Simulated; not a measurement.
Isolated molecules relaxed with PBE0-D4/def2-TZVP; ΔE leaves out vibrations. CBS: MP2 limit from def2 TZ/QZ plus the TZ coupled-cluster correction, frozen cores. Functionals use def2-TZVPP. B3LYP here is the variant with VWN-RPA as its local correlation; programs differ in this. def2 core potentials past Kr. For I outer-core shells are correlated without core-valence functions, which leaves a few kJ/mol of doubt a bond. Each species was taken in one conformer, which may not be the lowest.

`O[SiH](F)[Si](O)(O)O` + `C[Si](F)(F)I` → `C[SiH](O)[Si](O)(O)O` + `F[Si](F)(F)I`  (redistribution)

`O[SiH](F)[Si](O)(O)O`:

Z-matrix (Å, degrees):
```
Si
F 1 1.606
Si 1 2.342 2 110.0
O 1 1.645 2 109.5 3 -112.4
H 1 1.486 2 105.1 3 128.9
O 3 1.643 1 107.6 2 -87.1
O 3 1.636 1 116.4 2 31.5
O 3 1.632 1 104.9 2 150.1
H 4 0.959 1 119.1 2 -73.3
H 6 0.960 3 116.2 1 -35.8
H 7 0.959 3 116.7 1 -85.0
H 8 0.960 3 118.2 1 -169.7
```

`C[Si](F)(F)I`:

```xyz
8

C    -0.426    0.070    0.944
Si    0.279    0.085   -0.751
F    -0.860    0.339   -1.824
F     1.316    1.272   -0.912
I     1.405   -1.976   -1.330
H    -0.918    1.025    1.147
H    -1.158   -0.732    1.044
H     0.363   -0.084    1.682
```

`C[SiH](O)[Si](O)(O)O`:

Cartesian coordinates in Å:
```
C -2.046 0.553 -0.947
Si -0.869 0.565 0.495
O -1.520 -0.333 1.724
Si 1.237 -0.358 0.010
O 1.573 -1.137 1.420
O 1.285 -1.469 -1.198
O 2.380 0.745 -0.429
H -2.157 -0.456 -1.351
H -3.031 0.912 -0.638
H -1.682 1.207 -1.744
H -0.677 1.984 0.936
H -0.878 -0.830 2.237
H 2.300 -1.764 1.425
H 1.645 -1.167 -2.034
H 2.440 1.548 0.092
```

`F[Si](F)(F)I`:

```xyz
5

F     0.008   -1.453   -0.729
Si    0.057   -0.105    0.075
F     1.557    0.201    0.420
F    -0.719   -0.316    1.423
I    -0.903    1.673   -1.189
```

```json
{"level": "PBE-D4", "ΔE (kJ/mol)": "20.2", "difference from CCSD(T)/CBS": "0.4"}
{"level": "PBE0-D4", "ΔE (kJ/mol)": "19.9", "difference from CCSD(T)/CBS": "0.1"}
{"level": "B3LYP-D4", "ΔE (kJ/mol)": "23.0", "difference from CCSD(T)/CBS": "3.2"}
{"level": "ωB97X-V", "ΔE (kJ/mol)": "21.6", "difference from CCSD(T)/CBS": "1.8"}
{"level": "r2SCAN", "ΔE (kJ/mol)": "18.8", "difference from CCSD(T)/CBS": "-1.0"}
{"level": "PBE0", "ΔE (kJ/mol)": "20.4", "difference from CCSD(T)/CBS": "0.6"}
{"level": "HF/def2-TZVPP", "ΔE (kJ/mol)": "24.8", "difference from CCSD(T)/CBS": "5.0"}
{"level": "MP2/def2-TZVPP", "ΔE (kJ/mol)": "19.3", "difference from CCSD(T)/CBS": "-0.5"}
{"level": "SCS-MP2/def2-TZVPP", "ΔE (kJ/mol)": "19.9", "difference from CCSD(T)/CBS": "0.1"}
{"level": "CCSD/def2-TZVPP", "ΔE (kJ/mol)": "18.9", "difference from CCSD(T)/CBS": "-0.9"}
{"level": "CCSD(T)/def2-TZVPP", "ΔE (kJ/mol)": "18.2", "difference from CCSD(T)/CBS": "-1.6"}
{"level": "HF/def2-QZVPP", "ΔE (kJ/mol)": "23.8", "difference from CCSD(T)/CBS": "4.0"}
{"level": "SCS-MP2/def2-QZVPP", "ΔE (kJ/mol)": "20.5", "difference from CCSD(T)/CBS": "0.7"}
{"level": "HF/CBS(def2)", "ΔE (kJ/mol)": "23.6", "difference from CCSD(T)/CBS": "3.8"}
{"level": "MP2/CBS(def2)", "ΔE (kJ/mol)": "20.9", "difference from CCSD(T)/CBS": "1.1"}
{"level": "CCSD/CBS(def2)", "ΔE (kJ/mol)": "20.6", "difference from CCSD(T)/CBS": "0.8"}
{"level": "CCSD(T)/CBS", "ΔE (kJ/mol)": "19.8", "difference from CCSD(T)/CBS": "0"}
```

Largest T1 diagnostic among the species: 0.012.

In def2-TZVPP, CCSD(T) changes the Hartree–Fock value by −6.6 kJ/mol (the triples alone add −0.8 kJ/mol) and MP2 changes it by −5.5 kJ/mol.

CCSD(T)/CBS has its own doubt, a few kJ/mol and more with outer-core shells, so smaller differences from it don't rank the levels.

Wall-clock times of runs on species here (5 to 15 atoms): PBE-D4/def2-TZVPP single point (4 runs), 1.1 to 7.5 s each on 2 to 4 threads, plus one NVIDIA H100 GPU for 2 of the runs; PBE0-D4/def2-TZVPP single point (4 runs), 1.9 to 11 s each on 2 to 4 threads, plus one NVIDIA H100 GPU for 2 of the runs; wB97X-V/def2-TZVPP single point (4 runs), 3.2 to 19 s each on 2 to 4 threads, plus one NVIDIA H100 GPU for 2 of the runs; MP2/def2-QZVPP single point (4 runs), 7.5 to 13 s each on 2 to 4 threads, plus one NVIDIA H100 GPU for 2 of the runs; PBE0-D4/def2-TZVP vibrational analysis (2 runs), 48 to 79 s each on 2 to 4 threads; CCSD(T)/def2-TZVPP single point (4 runs), 15 to 95 s each on 2 to 4 threads, plus one NVIDIA H100 GPU for 2 of the runs. They ran on AMD EPYC 7R13 or AMD EPYC 9B45 (where recorded). Some hosts and some GPUs were shared, and the program was a development build.
